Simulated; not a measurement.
A set of 12 reactions (atomization), with CCSD(T)/CBS values in kJ/mol:

| reaction | ΔE |
| --- | --- |
| `O[SiH]1C[CH2][Zn]1` → 2 C• + 6 H• + O• + Si• + Zn (atom) | 3745.2 |
| `[SiH3]N([SiH3])[SiH2]Cl` → Cl• + 8 H• + N• + 3 Si• | 4131.3 |
| `N#CCB(O)F` → B• + 2 C• + F• + 3 H• + N• + O• | 4175.1 |
| `F[C](F)(F)[Ge]([Cl])([Cl])[C](F)(F)F` → 2 C• + 2 Cl• + 6 F• + Ge• | 4102.2 |
| `N[Si]1(Cl)CN1` → C• + Cl• + 5 H• + 2 N• + Si• | 3607.7 |
| `Cl[CH]1C[O][Zn]1` → 2 C• + Cl• + 3 H• + O• + Zn (atom) | 2606.4 |
| `OC1[SiH2][Se]1` → C• + 4 H• + O• + Se• + Si• | 2684.1 |
| `C=C[CH2][Ge]([F])([F])[CH2]C=C` → 6 C• + 2 F• + Ge• + 10 H• | 7843.4 |
| `C[N](C)[Zn][F]` → 2 C• + F• + 6 H• + N• + Zn (atom) | 3800.4 |
| `[NH2][Sn]([OH])([OH])[Cl]` → Cl• + 4 H• + N• + 2 O• + Sn• | 3002.6 |
| `CC(Cl)C=O` → 3 C• + Cl• + 5 H• + O• | 3973.7 |
| `CC(C)(C)[NH][In]([Cl])[Cl]` → 4 C• + 2 Cl• + 10 H• + In• + N• | 6636.9 |

Program: an electronic-structure code. Geometries: PBE0-D4/def2-TZVP. ΔE: electronic, gas phase. CCSD(T)/CBS adds triple-zeta CCSD(T) − MP2 to the extrapolated MP2 energy (def2 sets, frozen cores). This one scheme is used for every species, atoms too. For atomizations the MP2-based limit and the directly extrapolated one differ by several kJ/mol either way, and by 10 to 25 for some Ge, Se and Sn compounds, so smaller differences from it don't rank the levels. Functionals use def2-TZVPP. B3LYP here is the variant with VWN-RPA as its local correlation; programs differ in this. HSE06 is defined as in plane-wave codes. Open shells (•) are unrestricted, without spin–orbit coupling. Spin–orbit coupling would lower the free atoms: a little for B, C, Cl, F, O, Si; clearly for Ge, Se; strongly for In, Sn. def2 core potentials past Kr. For Ge, In, Se, Sn outer-core shells are correlated without core-valence functions, so the limit isn't a true one: a few kJ/mol of doubt a bond, and 10 to 20 or more in all where bonds break to atoms. Scalar relativity is left out up to krypton. One conformer a species, not always the lowest.

Problem. Give the mean, mean absolute and largest difference (level minus CCSD(T)/CBS, kJ/mol) for: BLYP-D4, r2SCAN-D4, B3LYP-D4, r2SCANh-D4, PBE, BLYP, B3LYP, r2SCAN0, HSE06, CCSD/def2-SVP, MP2/def2-TZVPP, CCSD/def2-TZVPP, CCSD(T)/def2-TZVPP, SCS-MP2/def2-QZVPP. (Estimate.)

Solution. Computed: 
| level | mean | mean absolute | largest |
| --- | --- | --- | --- |
| BLYP-D4 | -15.8 | 28.9 | -78.8 |
| r2SCAN-D4 | 11.4 | 25.4 | 71.5 |
| B3LYP-D4 | -23.7 | 26.4 | -67.3 |
| r2SCANh-D4 | -23.2 | 24.8 | -87.5 |
| PBE | 73.1 | 89.4 | 206.5 |
| BLYP | -76.8 | 79.5 | -188.1 |
| B3LYP | -69.1 | 69.1 | -128.8 |
| r2SCAN0 | -80.9 | 80.9 | -149.6 |
| HSE06 | -14.2 | 29.0 | -101.6 |
| CCSD/def2-SVP | -313.4 | 313.4 | -433.9 |
| MP2/def2-TZVPP | -17.7 | 49.9 | 126.0 |
| CCSD/def2-TZVPP | -196.9 | 196.9 | -292.5 |
| CCSD(T)/def2-TZVPP | -120.0 | 120.0 | -172.4 |
| SCS-MP2/def2-QZVPP | 17.8 | 18.9 | 60.5 |

The largest T1 diagnostic in the set is 0.020, for `Cl[CH]1C[O][Zn]1` (customary mark 0.02).

CCSD(T)/CBS is a level of theory with its own doubt, and the functionals carry their triple-zeta basis error, so these figures describe this set and don't rank the functionals.

Wall times of runs on species here (8 to 19 atoms): BLYP-D4/def2-TZVPP single point (12 runs), 1.1 to 9 s each on 4 to 5 threads, plus one NVIDIA H100 GPU for 3 of the runs; CCSD(T)/def2-SVP single point (9 runs), 2.9 to 15 s each on 4 to 5 threads, plus one NVIDIA H100 GPU for 3 of the runs; r2SCAN-D4/def2-TZVPP single point (12 runs), 2 to 11 s each on 4 to 5 threads, plus one NVIDIA H100 GPU for 3 of the runs; r2SCANh-D4/def2-TZVPP single point (12 runs), 2.2 to 12 s each on 4 to 5 threads, plus one NVIDIA H100 GPU for 3 of the runs; PBE0-D4/def2-TZVP relaxation (12 runs), 15 s to 2.1 min each on 4 to 5 threads, plus one NVIDIA H100 GPU for 3 of the runs; PBE0-D4/def2-TZVP vibrational analysis (10 runs), 58 s to 3.8 min each on 4 threads, plus one NVIDIA H100 GPU for one of the runs. They ran on various AMD EPYC, Arm Neoverse and Intel Xeon processors. The hosts and some GPUs were shared, so the times are rough. The program was a development build.
